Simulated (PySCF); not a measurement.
Isomers C$_{5}$H$_{13}$NSi:

A. `InChI=1S/C5H13NSi/c1-2-5-3-7(6)4-5/h5,7H,2-4,6H2,1H3/t5-,7+`
B. SMILES CC(N(C=C)[SiH3])C
C. SMILES CN[Si@H]1C[C@H](C)C1

Spectrum 1. 1H NMR (500 MHz, computed): δ 6.52 (m, 1H), 4.70 (s, 3H), 4.20 (m, 1H), 3.98 (m, 1H), 3.25 (sept, 1H), 1.18 (d, 6H). 13C{1H} NMR (computed): δ 143.6 (CH), 88.9 (CH2), 55.8 (CH), 25.2 (CH3).

Spectrum 2. 1H NMR (500 MHz, computed): δ 5.23 (m, 1H), 2.86 (s, 3H), 2.20 (m, 1H), 1.72 (m, 2H), 1.08 (d, 3H), 1.02 (m, 2H), 0.34 (br s, 1H). 13C{1H} NMR (computed): δ 33.2 (CH3), 29.9 (CH2), 29.4 (CH3), 24.7 (CH).

Spectrum 3. 1H NMR (500 MHz, computed): δ 5.62 (m, 1H), 1.91 (m, 1H), 1.55 (m, 2H), 1.47 (m, 2H), 0.96 (t, 3H), 0.89 (m, 2H), 0.34 (br s, 2H). 13C{1H} NMR (computed): δ 39.8 (CH2), 32.7 (CH), 23.4 (CH2), 14.3 (CH3).

PySCF 2.14 calculation with coordinates at the GFN2-xTB level and GIAO PBE0/pcSseg-1 shieldings; one conformer, fast rotation and ring inversion assumed for equivalent nuclei, non-relativistic, gas phase.

Chemical shifts δ = σref − σ; 1H (σ = 31.72 ppm) and 13C (σ = 186.93 ppm) vs TMS, all at this level. Where no couplings were computed, multiplicities follow the n + 1 count of equivalent neighbours, and m marks all less simple cases (inequivalent or close neighbours, rings, F or P nearby). Shifts are as computed. Against solution values, carbons near 30 ppm lie about +3 ppm off and those near 130 ppm about +5 ppm. Of 1211 compounds with measured shifts, 218 miss one by over three times the rms of a fit or turn the order of signals round; such compounds aren't used in these exercises. OH and NH positions are gas-phase values without hydrogen bonding to other molecules.

**Question.** Which spectrum belongs to which compound?

**Answer.** 1–B, 2–C, 3–A.

- Spectrum 1 (B): 4 13C signals; δC 143.6 is an alkene carbon bearing nitrogen; δC 88.9 is a β carbon of an enol-ether or enamine type C=C.
- Spectrum 2 (C): 4 13C signals; δC 33.2 is a methyl carbon bonded to N; δC 29.4 is a methyl carbon.
- Spectrum 3 (A): 4 13C signals; δC 39.8 is an sp3 CH2; δC 32.7 is an sp3 CH in a ring.

Cost: 3 timed runs behind this (PBE0/pcSseg-1 NMR shielding; inputs of 20 atoms) took 23 s to 1.7 min of wall time each, on one thread of various Arm Neoverse and Intel Xeon processors. The hosts were shared with other jobs, which can slow a run.
